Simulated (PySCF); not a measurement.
Compound: (CF3CO)2O, C4F6O3.
Geometry (PBE0-D3(BJ)/def2-SVP, Å), atoms numbered from 1 in this order:
```xyz
13
C4F6O3 angstrom
O     -1.2324   -1.7571   -0.6402
C     -1.1523   -0.6513   -0.2341
O     -0.0016    0.0363    0.0314
C      1.1961   -0.3142   -0.5243
O      1.3569   -0.9569   -1.5018
C      2.3220    0.3174    0.3160
F      2.2061    1.6401    0.3067
F      3.4932   -0.0204   -0.1821
F      2.2404   -0.1102    1.5703
C     -2.3469    0.2495    0.1324
F     -2.2890    0.5851    1.4154
F     -2.3127    1.3570   -0.6001
F     -3.4728   -0.3920   -0.0992
```

Computed with PBE0-D3(BJ)/def2-SVP geometry optimisation, gas phase in PySCF.

Masses are those of the commonest isotopes; rigid-rotor values at the optimised geometry. The values belong to one conformer with, in the numbering `[O:1]=[C:2]([O:3][C:4](=[O:5])[C:6]([F:7])([F:8])[F:9])[C:10]([F:11])([F:12])[F:13]`, O1–C2–O3–C4 21°, C2–O3–C4–O5 21°.

**Question.** What are A, B and C (MHz)?

**Answer.** Ia = 308.43, Ib = 1168.62, Ic = 1277.17 u·Å²; 505379 MHz·u·Å²/I gives A = 1639, B = 432.5, C = 395.7 MHz.

**Question.** Classify the top.

**Answer.** A near-prolate asymmetric top. Ray's parameter κ = (2B − A − C)/(A − C) = -0.941; −1 is the prolate and +1 the oblate limit.

**Question.** What does the inertial defect say?

**Answer.** Not planar: Δ = Ic − Ia − Ib = -199.89 u·Å². For a rigid frame Δ = −2 Σ m c², so Σ m c² = 99.94 u·Å² lies off the ab plane. The atom farthest from that plane is 1.31 Å away.

**Question.** Give the other two planar moments, Paa and Pbb, and the rms extents of the mass along the axes.

**Answer.** Paa = Σ m a² = (Ib + Ic − Ia)/2 = 1068.68 and Pbb = Σ m b² = (Ia + Ic − Ib)/2 = 208.49 u·Å². With the mass M = 209.98 u, the rms extents √(P/M) along a, b and c are 2.26, 1.00, 0.69 Å.

**Question.** Which lines would a microwave search look for?

**Answer.** The dipole components are |μa| = 0.00 D, |μb| = 1.18 D, |μc| = 0.00 D; the symmetry axis of this C2 structure is b, so μa and μc vanish by symmetry and there are no a-type or c-type lines. Some lines, for components of 0.1 D or more:

| type | branch | J(Ka,Kc) | MHz | lower level (cm⁻¹) |
| --- | --- | --- | --- | --- |
| b | R | 2(0,2) ← 1(1,1) | 449 | 0.068 |
| b | Q | 2(1,1) ← 2(0,2) | 1280 | 0.083 |
| b | Q | 3(2,1) ← 3(1,2) | 3568 | 0.210 |
| b | Q | 2(2,0) ← 2(1,1) | 3619 | 0.126 |
| b | Q | 2(2,1) ← 2(1,2) | 3729 | 0.122 |
| b | R | 2(2,1) ← 1(1,0) | 5311 | 0.069 |
| b | R | 3(2,2) ← 2(1,1) | 6103 | 0.126 |
| b | Q | 3(3,0) ← 3(2,1) | 6119 | 0.329 |
| b | Q | 3(3,1) ← 3(2,2) | 6123 | 0.329 |
| b | R | 3(2,1) ← 2(1,2) | 6217 | 0.122 |
| b | R | 3(3,1) ← 2(2,0) | 8606 | 0.246 |
| b | R | 3(3,0) ← 2(2,1) | 8607 | 0.246 |

**Question.** Estimate the classical rotational partition function at 50 K, 298.15 K and 500 K.

**Answer.** Point group C2, symmetry number σ = 2; q = (√π/σ)·√((kT/h)³/(ABC)), k/h = 20836.6 MHz/K: 56300 at 50 K, 820000 at 298.15 K, 1780000 at 500 K.

Stationary, but not proved a minimum. These are rigid-rotor constants of the computed structure; measured ground-state constants (B0) also hold zero-point vibration.

Cost: the PBE0-D3(BJ)/def2-SVP geometry optimisation behind this (13 atoms in its input) took 5.1 min (wall time) on one thread of Intel Xeon Platinum 8375C, with a peak memory of 0.85 GiB. The host was shared with other jobs.
